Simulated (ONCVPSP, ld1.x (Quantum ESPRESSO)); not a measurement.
# Pseudopotentials across the periodic table

Generated with ld1.x 7.5 (TM, RRKJ, ultrasoft, PAW), atompaw 4.2 or ONCVPSP 4.0.1. The cutoff is in Ry: for ld1.x and atompaw files where the sum of valence levels is converged to 10 mRy in a Bessel basis, for ONCV files where the hardest occupied wave has 1 mHa per electron of residual kinetic energy. The error is the largest all-electron minus pseudo excitation energy over each file’s own test configurations (ionisations up to +4, promotions, holes and added fractions of an electron), all of which were solved. The labels leave out finer settings (local radius, basis sizes, second energies), which also bear on the numbers. Spin-polarised tests are not counted. The rows are a selection from randomly drawn settings: files with unsolved tests, undetermined cutoffs or missed reference levels are left out.

A true bound ghost makes a file unfit for plane-wave use even where its test errors are small: the radial tests pick states by their node count and pass the ghost by.

```tsv
element	potential	cutoff (Ry)	largest error (meV)	bound ghosts
P	ONCV, LDA (Perdew-Wang 92), scalar-relativistic, rc 1.50/1.95/2.05 (spd), local smoothed, core correction no, reference 3s2 3p2.5, qcut 5.6/4.7/5.5, projectors 2/1/1	22	+20	none
In	ultrasoft, PBE, scalar-relativistic, rc 2.40/3.25/1.35 (spd), local smoothed, core correction no, reference 4d10 5s2 5p1	80	-109	s, p
Sn	ONCV, PBEsol, non-relativistic, rc 2.15/2.35/1.05 (spd), local smoothed, core correction no, reference 4d10 5s2 5p1.5, qcut 2.9/4.2/8.2, projectors 2/2/2	188	-2.0	s, p
Cs	ONCV, PBEsol, scalar-relativistic, rc 3.35/2.20/3.40 (spd), local smoothed, core correction yes, reference 5s2 5p6 6s1, qcut 3.1/4.5/2.6, projectors 2/2/2	17	-307	none
W	ONCV, PBEsol, scalar-relativistic, rc 1.95/1.65/2.25 (spd), local smoothed, core correction yes, reference 5s2 5p6 5d4 6s2, qcut 5.5/9.4/7.1, projectors 2/2/2	53	-21	none
At	ONCV, Wu-Cohen, fully relativistic, rc 1.65/2.40/1.65 (spd), local smoothed, core correction no, reference 5d10 6s2 6p5, qcut 3.2/3.7/10, projectors 2/2/2	65	-26	s
Pu	ONCV, revPBE, fully relativistic, rc 2.10/2.55/2.10/1.40 (spdf), local smoothed, core correction yes, reference 5f6 6s2 6p6 7s1, qcut 5.3/6.3/4.5/14.4, projectors 2/1/2/2	128	-286	s, p3/2, p1/2
```

Fill in the row for Ta: ONCV, PBE, scalar-relativistic, rc 3.20/1.66/2.66 (spd), local smoothed, core correction yes, reference 5p6 5d3 6s2, qcut 1.8/6.1/5.7, projectors 1/2/3.

cutoff 30 Ry, largest error -164 meV, bound ghosts: s.

Fill in the row for Nb: ONCV, LDA (Perdew-Wang 92), scalar-relativistic, rc 1.55/1.80/1.85 (spd), local smoothed, core correction yes, reference 4s2 4p6 4d4 5p1, qcut 6.8/9.6/5.4, projectors 2/2/1.

cutoff 45 Ry, largest error -57 meV, bound ghosts: none.

Fill in the row for He: ONCV, PBE, scalar-relativistic, rc 0.72/0.50 (sp), local smoothed, core correction no, reference 1s2, qcut 9.4/17.7, projectors 1/2.

cutoff 89 Ry, largest error +29 meV, bound ghosts: none.

Timing: 10 timed runs behind this took 1.9 to 15 s of wall time each (median 4.9 s), on one thread (processor not recorded).
